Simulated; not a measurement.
At4+, configuration [Hg] 6p1. Method: Dirac Kohn-Sham, PBE, spin-unpolarised, spherical densities, finite nucleus; open shells fill j = l - 1/2 first; Fermi nuclear charge, rms radius 5.5391 fm; computed with a radial shooting solver on a logarithmic mesh with Libxc functionals.

Unscreened Slater integrals over Kohn-Sham orbitals (hartree). Large and small components are both included. Empty in this configuration: 6p3/2.

integral            value
F0(6p1/2,6p1/2)   0.44052
F0(6p1/2,6s1/2)   0.46471
G1(6p1/2,6s1/2)   0.31774
F0(6p1/2,5d5/2)   0.52658
G3(6p1/2,5d5/2)  0.073324
F0(6p1/2,5d3/2)   0.52925
G1(6p1/2,5d3/2)  0.078158
F0(6p1/2,6p3/2)   0.41946
G2(6p1/2,6p3/2)   0.22372
F0(6s1/2,6s1/2)   0.49514
F0(6s1/2,5d5/2)   0.57852
G2(6s1/2,5d5/2)   0.11961
F0(6s1/2,5d3/2)   0.58210
G2(6s1/2,5d3/2)   0.10929
F0(6s1/2,6p3/2)   0.43891
G1(6s1/2,6p3/2)   0.26805
F0(5d5/2,5d5/2)   0.80101
F2(5d5/2,5d5/2)   0.42328
F4(5d5/2,5d5/2)   0.28534
F0(5d5/2,5d3/2)   0.81312
F2(5d5/2,5d3/2)   0.42922
G2(5d5/2,5d3/2)   0.42837
G4(5d5/2,5d3/2)   0.28890
F0(5d5/2,6p3/2)   0.48727
F2(5d5/2,6p3/2)   0.16490
G1(5d5/2,6p3/2)  0.056215
G3(5d5/2,6p3/2)  0.051676
F0(5d3/2,5d3/2)   0.82593
F2(5d3/2,5d3/2)   0.43631
F0(5d3/2,6p3/2)   0.48944
F2(5d3/2,6p3/2)   0.16036
G1(5d3/2,6p3/2)  0.050635
G3(5d3/2,6p3/2)  0.047788
F0(6p3/2,6p3/2)   0.40218
F2(6p3/2,6p3/2)   0.22222

Cost: the calculation behind this took 0.18 s of wall time on one thread (processor not recorded).
